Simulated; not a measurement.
`FC[C@@]1(F)O[C@H]1F` → `F[C@@H]1O[C@H]1F` + `[CH]F` at 500 K and 1 bar (formal loss of a carbene).

Computed with an electronic-structure code on PBE0-D4/def2-TZVP structures; ΔE is electronic, products minus reactants. CCSD(T)/CBS adds triple-zeta CCSD(T) − MP2 to the extrapolated MP2 energy (def2 sets, frozen cores). This one scheme is used for every species. Each species was taken in one conformer, which may not be the lowest.

```tsv
species	CCSD(T)/CBS energy (Eh)	H − E (kJ/mol)	S (J/(mol·K))
`FC[C@@]1(F)O[C@H]1F`	-490.45020	209.6	396.0
`F[C@@H]1O[C@H]1F`	-352.00556	142.0	320.8
`[CH]F`	-138.29972	50.0	241.9
```

H − E and S are ideal-gas, rigid-rotor, harmonic terms from PBE0-D4/def2-TZVP, for one conformer and one mirror image of each species. 1 Eh = 2625.50 kJ/mol, R = 8.31446 J/(mol·K).

By hand: ΔE, ΔH, ΔS and ΔG.

ΔE = (-352.00556) + (-138.29972) − (-490.45020) = 0.14492 Eh = 380.5 kJ/mol. Δ(H − E) = 142.0 + 50.0 − 209.6 = -17.6, so ΔH = 362.9 kJ/mol. ΔS = 320.8 + 241.9 − 396.0 = 166.7 J/(mol·K). ΔG = 362.9 − 500 × (166.7)/1000 = 279.5 kJ/mol.

By hand: the equilibrium constant, and the temperature at which ΔG would vanish if ΔH and ΔS stayed fixed.

log₁₀ K = −ΔG/(RT ln 10) = -29.2. ΔG = 0 at ΔH/ΔS = 2177 K.

The number of gas molecules changes by +1, which sets the sign of ΔS. A doubt of 5 kJ/mol in ΔE shifts log₁₀ K by 0.5 here. Other conformers and mirror images would add mixing entropy, several J/(mol·K) or more a flexible species. These are equilibria of isolated gas molecules and say nothing of rates. Largest T1 diagnostic: 0.018 (customary marks: 0.02 for closed shells, 0.045 for open ones).

Wall times of runs on species here (3 to 10 atoms): PBE0-D4/def2-TZVP relaxation (3 runs), 6 to 58 s each; PBE0-D4/def2-TZVP vibrational analysis (3 runs), 5.5 s to 6.1 min each. They ran on 2 to 4 threads of Intel Xeon Platinum 8488C or Intel Xeon at 2.5 GHz (where recorded). Some hosts were shared, and the program was a development build.
